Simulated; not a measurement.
One molecule, several partners

N₂ beside different partners, each pair relaxed from a docking trial to one local arrangement, named by its closest contact against the van der Waals radii; a more strongly bound one may exist. Pairs that react, share a proton or have a doubtful reference are left out. Counterpoise interaction energies from the frozen fragments; negative means bound. Gas-phase electronic energies, without zero-point energy, by CCSD(T) at an estimated basis limit (MP2 extrapolated from triple and quadruple zeta, plus CCSD(T) − MP2 in triple zeta); the program, def2-TZVPPD and QZVPPD, frozen cores, on PBE0-D4/def2-TZVP (TZVPD for anions) structures. Extrapolation: Hartree–Fock as exp(−7.88 √X), correlation as X^−2.97.

```csv
partner,"closest contact, atom of N₂ first (Å)",Hartree–Fock limit (kJ/mol),interaction energy (kJ/mol)
SiH₃Cl (SMILES [SiH3]Cl),N···Si 3.62,1.8,-3.7
F⁻,N···F 2.58,-6.8,?
H₂,N···H 3.02,0.4,-0.8
C₄H₂O₃ (SMILES O=C1C=CC(=O)O1),N···H 2.78,-0.2,-5.1
SiH₃F (SMILES [SiH3]F),N···Si 3.53,1.0,-3.6
SiNH₅ (SMILES [SiH3]N),N···H 2.64,1.2,-4.3
```

(1) What is the interaction energy with F⁻? (Judge from chemistry; the value comes from the calculation.)

The T1 diagnostic stays at or below 0.023. The restricted Hartree–Fock reference is unstable towards an unrestricted one at one or more of these structures.

For scale, one of the runs: CCSD(T)/def2-TZVPPD, 376 basis functions (an equivalent command: `dft run in.yaml --threads 3 --backend cuda`). The run took 13 s on 3 CPU threads and a share of one NVIDIA H100 (shared host), with 1.5 GiB of host memory at its peak.

Answers

(1) Computed: -14.0 kJ/mol. It counts from the two fragments frozen as in the pair.
